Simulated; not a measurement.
Job for CH7FOSi3, SMILES O[Si]1(F)[SiH2]C[SiH2]1, PBE/def2-SVPD. The structure is a stationary point at ωB97X-D3(BJ)/def2-SVP. The geometry has at least one imaginary mode, so it is a saddle point at that level. The structure was generated by enumeration, and PubChem lists no compound with its InChIKey, so it may never have been made. One conformer was computed; it need not be the lowest.

Input:
```yaml
crystal:
  periodic: [false, false, false]
  atoms:
    - {symbol: O, position_ang: [2.18638839, -1.06754667, -0.00000000]}
    - {symbol: Si, position_ang: [0.90486365, -0.01841037, -0.00000000]}
    - {symbol: F, position_ang: [1.52896528, 1.49888606, 0.00000000]}
    - {symbol: Si, position_ang: [-0.91174471, -0.19968126, -1.46778456]}
    - {symbol: C, position_ang: [-1.99360697, 0.36204850, -0.00000001]}
    - {symbol: Si, position_ang: [-0.91174472, -0.19968126, 1.46778456]}
    - {symbol: H, position_ang: [3.07467727, -0.69519745, 0.00000000]}
    - {symbol: H, position_ang: [-1.03935134, 0.61938028, -2.70867530]}
    - {symbol: H, position_ang: [-1.18357035, -1.63297016, -1.79113144]}
    - {symbol: H, position_ang: [-3.02697233, -0.01667902, -0.00000001]}
    - {symbol: H, position_ang: [-2.03125344, 1.46598444, -0.00000001]}
    - {symbol: H, position_ang: [-1.18357035, -1.63297016, 1.79113144]}
    - {symbol: H, position_ang: [-1.03935135, 0.61938028, 2.70867529]}
basis:
  gaussian:
    orbitals: def2-SVPD
hamiltonian:
  xc: {name: PBE}
```

Log of the run:

```
WARN dft: RAYON_NUM_THREADS=2 ignored (pool sized by the plan → 2); use --threads N
Functional definition: PBE
integrals: 0.16 GiB planned
1671 factors; their error is unknown
mean field: 0.97 GiB planned
mean field evaluation 1: about -29506.7005 eV, gradient 8.3e1 eV
mean field evaluation 2: about -29457.4183 eV, gradient 1.7e2 eV
mean field evaluation 4: about -29519.8921 eV, gradient 1.8e1 eV
mean field evaluation 8: about -29520.5897 eV, gradient 3.4e-1 eV
mean field evaluation 16: about -29520.5392 eV, gradient 3.3e-4 eV
mean field -29520.53919591 eV, -1084.8598057096 hartree, gradient 6.8e-5 eV, S^2 0.000000; 0 other end points of the search recorded, 0 dependent functions left out
reference -29520.53925514 eV, -1084.8598078863 hartree; 36, 36 occupied and 158, 158 virtual orbitals, 1671 factors
Total energy: -29520.53925514 eV, -1084.8598078863 hartree
```

The run converged.

Cost: very roughly 6 core-seconds.
